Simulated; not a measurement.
Results of a calculation; reference values are marked as such.
Problem. Isoelectronic series with 18 electrons, each ion in its NIST ground configuration. Level of theory: Dirac Kohn-Sham, PBE, spin-unpolarised, spherical densities, finite nucleus; Fermi nuclear charge, rms radius of each element as measured or else 0.836 A^(1/3) + 0.57 fm (a radial shooting solver on a logarithmic mesh with Libxc functionals). Total energies (hartree) and orbital eigenvalues (eV):

| ion | configuration | E (hartree) | 3p3/2 | 3p1/2 | 3s1/2 |
|---|---|---|---|---|---|
| Dy48+ | [Ar] | -10027.3640 | -4256.843 | -4460.994 | -4614.936 |
| Tm51+ | [Ar] | -11073.4898 | -4763.966 | -5016.242 | -5181.104 |
| Hf54+ | [Ar] | -12181.9160 | -5300.609 | -5609.823 | -5785.986 |
| Re57+ | [Ar] | -13355.1661 | -5867.032 | -6243.296 | -6431.214 |
| Pt60+ | [Ar] | -14595.8513 | -6463.513 | -6918.412 | -7118.530 |
| Tl63+ | [Ar] | -15907.0327 | -7090.344 | -7637.149 | -7849.945 |
| Po66+ | [Ar] | -17292.0384 | -7747.836 | -8401.745 | -8627.672 |
| Fr69+ | [Ar] | -18754.6333 | -8436.312 | -9214.749 | -9454.207 |
| Th72+ | [Ar] | -20299.3821 | -9156.111 | -10079.08 | -10332.51 |
| Np75+ | [Ar] | -21931.8078 | -9907.577 | -10998.12 | -11266.13 |
| Cm78+ | [Ar] | -23656.6512 | -10691.10 | -11975.73 | -12258.32 |
| Es81+ | [Ar] | -25481.2347 | -11507.04 | -13016.47 | -13313.74 |
| No84+ | [Ar] | -27412.9364 | -12355.81 | -14125.67 | -14437.20 |
| Db87+ | [Ar] | -29460.6114 | -13237.83 | -15309.66 | -15634.38 |

Estimate the row of Hs90+ ([Ar]).

Solution. E (hartree) -31635.9630; 3p3/2 -14153.48; 3p1/2 -16576.13; 3s1/2 -16912.57.

Run times: 15 timed runs behind this took 0.06 s of wall time each, on one thread (processor not recorded).
